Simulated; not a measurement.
F3Ti, charge +2, doublet, geometry from GFN2-xTB of the parent state (such geometries of metal compounds can be far from the true shape) (a state made from the parent by changing its charge; the spin is typed, not shown lowest).

The input:
Input:
```yaml
crystal:
  periodic: [false, false, false]
  atoms:
    - {symbol: Ti, position_ang: [0.00000000, -0.00000000, -0.00000000]}
    - {symbol: F, position_ang: [-1.44890707, -0.87306393, 0.07165357]}
    - {symbol: F, position_ang: [0.02042256, 1.55241999, -0.67548625]}
    - {symbol: F, position_ang: [1.42848452, -0.67935606, 0.60383267]}
basis:
  gaussian:
    orbitals: STO-3G
hamiltonian:
  xc: hf
total_charge: 2
magnetization: {spin_polarized: false, initial_magnetization: 1}
```

### Question
What does this run give for the number of basis functions, total energy, <S^2>?

### Answer

| Property | Value |
|---|---|
| number of basis functions | 33 |
| total energy | -1133.3662 Eh |
| <S^2> | 0.750 |
